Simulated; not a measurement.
The gradient vanishes at this geometry of C2H6F2Si, reached from a start meant as C2H6F2Si (point group Cs).

```xyz
11

C     -0.1204     0.5965    -0.2009
Si     1.4196    -0.5601    -0.1765
C     -1.3940     0.0434     0.3726
F      0.2011     1.7523     0.4730
F     -0.3512     0.9749    -1.5036
H      1.1026    -1.7813    -0.9588
H      2.5624     0.1665    -0.7770
H      1.7104    -0.9260     1.2325
H     -2.1791     0.7990     0.2940
H     -1.6991    -0.8479    -0.1774
H     -1.2523    -0.2174     1.4223
```
Charge 0, spin multiplicity 1.

Task: A frequency calculation with PBE0/def2-TZVP, restricted follows. What does it show?

Result: Minimum. Modes (cm⁻¹): 126, 200, 203, 240, 373, 386 (the lowest ones). Another start of this set ends 480.9 kJ/mol lower at this level (the intended structure, SMILES C[Si](C)(F)F; C2v).
